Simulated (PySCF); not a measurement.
**MH for M along the alkali metals**

PBE0 with triple-zeta basis sets in PySCF, for the lowest determinant that a PBE0 search found; no spin–orbit coupling. De refers to high-spin ground-configuration atoms. A positive dipole means M(−)H(+).

```json
{"M": "Li", "basis": "def2-TZVPP", "state (unpaired electrons)": "singlet (closed shell)", "Re (Å)": "1.599", "ωe (cm⁻¹)": "1408", "De (eV)": "2.26", "μ (D)": "-5.78"}
{"M": "Na", "basis": "x2c-TZVPPall", "state (unpaired electrons)": "singlet (closed shell)", "Re (Å)": "1.886", "ωe (cm⁻¹)": "1177", "De (eV)": "1.78", "μ (D)": "-6.18"}
{"M": "K", "basis": "def2-TZVPP", "state (unpaired electrons)": "singlet (closed shell)", "Re (Å)": "2.261", "ωe (cm⁻¹)": "977", "De (eV)": "1.66", "μ (D)": "-7.78"}
{"M": "Cs", "basis": "def2-TZVPP", "state (unpaired electrons)": "singlet (closed shell)", "Re (Å)": "2.490", "ωe (cm⁻¹)": "896", "De (eV)": "1.72", "μ (D)": "-7.90"}
{"M": "Fr", "basis": "cc-pVTZ-X2C/cc-pVTZ-DK", "state (unpaired electrons)": "singlet (closed shell)", "Re (Å)": "2.526", "ωe (cm⁻¹)": "895", "De (eV)": "n/a", "μ (D)": "-7.33"}
```

Problem. The row for M = Rb is missing. Estimate Re, ωe and De as the mean of the rows for K and Cs, and compare with the calculation.

Solution. The means are 2.376 Å, 936 cm⁻¹ and 1.69 eV. PBE0 in def2-TZVPP gives RbH as a singlet (closed shell) with Re = 2.416 Å, ωe = 924 cm⁻¹, De = 1.57 eV, so the estimate is off by -4.1 pm, +1 % and +0.12 eV.

The rows differ in basis set, which adds steps of its own.

Spin–orbit coupling is left out.
